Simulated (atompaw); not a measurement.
Pseudopotential generation for uranium (U): PAW (atompaw), PBE, scalar-relativistic.

The input file (atompaw 4.2.0.5):

```
U 92
GGA-PBE scalarrelativistic loggrid 2001 logderivrange -6 5 276
7 7 6 5 0 0
7 0 1.5
7 1 0
6 2 1
5 3 3
0 0 0
c
c
c
c
c
v
v
c
c
c
c
v
v
c
c
c
v
c
v
3
3.00 2.60 2.80 2.35
n
n
y
1.1
n
y
0.05
n
custom rrkj vanderbiltortho sinc
bessel
1.70
2.45
3.00
2.65
3.00
3.00
1.15
3.00
PWSCFOUT
UPFDX 0.0125d0 UPFXMIN -7.d0 UPFZMESH 92.d0
END
```

Command:

```bash
atompaw < U.input > U.log
```

The program printed (summary file):

```
Completed calculations for U (AE)

 Exchange-correlation type: GGA, Perdew-Burke-Ernzerhof

 Radial integration grid is logarithmic
 r0 =   7.5405733E-05 h =   6.9373274E-03   n =      2001 rmax =   8.0000000E+01

 Scalar relativistic calculation

 AEatom converged in  34 iterations
   nz     =  92.00
   delta  =       2.104494560683E-14

 All Electron Orbital energies:
  n  l      occupancy      energy
  1  0      2.0000000E+00 -8.5342092E+03
  2  0      2.0000000E+00 -1.5958370E+03
  3  0      2.0000000E+00 -4.0307804E+02
  4  0      2.0000000E+00 -1.0288053E+02
  5  0      2.0000000E+00 -2.3018280E+01
  6  0      2.0000000E+00 -3.7309736E+00
  7  0      1.5000000E+00 -4.9130985E-01
  2  1      6.0000000E+00 -1.3248474E+03
  3  1      6.0000000E+00 -3.2789505E+02
  4  1      6.0000000E+00 -7.8336204E+01
  5  1      6.0000000E+00 -1.5442578E+01
  6  1      6.0000000E+00 -1.9216784E+00
  7  1      0.0000000E+00 -2.3184596E-01
  3  2      1.0000000E+01 -2.6292055E+02
  4  2      1.0000000E+01 -5.3711634E+01
  5  2      1.0000000E+01 -7.4872346E+00
  6  2      1.0000000E+00 -3.6684750E-01
  4  3      1.4000000E+01 -2.7611108E+01
  5  3      3.0000000E+00 -4.5780008E-01

 Total energy
   Total                    :   -55957.92617875750148

 ---
 Completed calculations for U (SC)

 Exchange-correlation type: GGA, Perdew-Burke-Ernzerhof

 Radial integration grid is logarithmic
 r0 =   7.5405733E-05 h =   6.9373274E-03   n =      2001 rmax =   8.0000000E+01

 Scalar relativistic calculation

 SCatom converged in   4 iterations
   nz     =  92.00
   delta  =       1.036186428992E-15

 Valence Electron Orbital energies:
  n  l      occupancy      energy
   6  0      2.0000000E+00 -3.7309736E+00
   7  0      1.5000000E+00 -4.9130986E-01
   6  1      6.0000000E+00 -1.9216784E+00
   7  1      0.0000000E+00 -2.3184596E-01
   6  2      1.0000000E+00 -3.6684750E-01
   5  3      3.0000000E+00 -4.5780008E-01

 Total energy
   Total                    :   -55957.92617875539872
   Valence                  :    -1027.66673327349258

 PAW parameters:
       lmax =            3
         rc =    3.0061092232255393
        irc =         1528
   rc_shape =    2.6166538475056891
    rc_vloc =    2.8046297943249847
    rc_core =    2.3580459115919594
   Vloc: truncated form - Vps(r)=A.sin(qr)/r for r<rc
   Projector type: RRKJ pseudization + Vanderbilt ortho.
   Sinc^2 compensation charge shape zeroed at   2.6167E+00

 Number of basis functions     8
 No.   n  nodes  l      Energy         Cp coeff         Occ
  1    6    5    0   -0.3730974E+01 -0.3476701E+00  0.2000000E+01
  2    7    6    0   -0.4913099E+00 -0.4505493E+01  0.1500000E+01
  3    6    4    1   -0.1921678E+01 -0.1546035E+01  0.6000000E+01
  4    7    5    1   -0.2318460E+00 -0.6957585E+01  0.0000000E+00
  5    6    3    2   -0.3668475E+00 -0.1307386E+02  0.1000000E+01
  6  999    4    2    0.1100000E+01 -0.3578526E+00  0.0000000E+00
  7    5    1    3   -0.4578001E+00 -0.2394410E+00  0.3000000E+01
  8  999    2    3    0.5000000E-01 -0.6115725E-01  0.0000000E+00

 Eigenvalues of overlap operator (in the basis of projectors):
    1        1.56150304E-02
    2        5.12238351E-02
    3        7.01330406E-02
    4        1.44761902E-01
    5        9.51341454E+00
    6        1.60909751E+01
    7        1.91145844E+01
    8        2.08781379E+01

 Orbital leakage outside PAW augmentation regions
   orb  is_core?  %out_of_sphere
   1 0    T           0.00
   2 0    T           0.00
   3 0    T           0.00
   4 0    T           0.00
   5 0    T           0.00
   6 0    F           0.54
   7 0    F          75.78
   2 1    T           0.00
   3 1    T           0.00
   4 1    T          -0.00
   5 1    T           0.00
   6 1    F           4.32
   7 1    F          93.82
   3 2    T           0.00
   4 2    T          -0.00
   5 2    T           0.00
   6 2    F          45.48
   4 3    T           0.00
   5 3    F           4.45

 Summary of PAW energies
   Total valence energy     :  -1027.66673569908858
   Smooth energy            :     67.70221727562576
   One center               :  -1095.36895297471438
   Smooth kinetic           :     48.28148364377776
   Vloc energy              :     25.80994633583445
   Smooth exch-corr         :    -14.04101234419134
   One-center xc            :   -929.49598379873044
```

The run took about 22 s on one core of a shared server CPU.
